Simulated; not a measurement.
One composition, many first guesses: GeH2(OH)2. Multiplicity 1 throughout.

Calculation: PBE/def2-TZVP, restricted.

|  | start | first stationary point | final structure | point group | ΔE (kcal/mol) |
|---|---|---|---|---|---|
| A | tetrahedral | minimum | same bonds, tetrahedral; against B: another conformation, H–O–Ge–O torsions 81° against 63° | Cs | 1.3 |
| B | square planar, trans H/O, H/O | minimum | same bonds, tetrahedral | C2 | 0.0 |
| C | square pyramidal with the centre at the apex | minimum | same bonds, tetrahedral | C2 | 0.0 |
| D | trigonal monopyramidal, O at the apex | saddle of order 2 (Cs; tetrahedral; against the end: sorted bond angles differing by up to 9°; H–O–Ge–O torsions 0/180° against 81/82°) | same bonds, tetrahedral; against B: another conformation, H–O–Ge–O torsions 81/82° against 63° | Cs | 1.3 |
| E | square planar, trans H/O, H/O | minimum | same bonds, tetrahedral | C2 | 0.0 |
| F | square pyramidal with the centre at the apex | minimum | same bonds, tetrahedral | C2 | 0.0 |
| G | seesaw, trans H/H | minimum | same bonds, tetrahedral | C2 | 0.0 |

A symmetric start tends to keep its symmetry and may stop on a saddle point; such points were followed down their imaginary modes. ΔE is the electronic energy of the final structure above the lowest one found. Bonds are judged by distance (1.2 times the sum of covalent radii, 1.32 for bridging hydrogen, 1.5 where pieces are held stiffly; atoms across a flat four-ring of two O, N, S or halogen bridges, and doubly bridged s-block atoms, are not joined). These are local relaxations, not a global search.
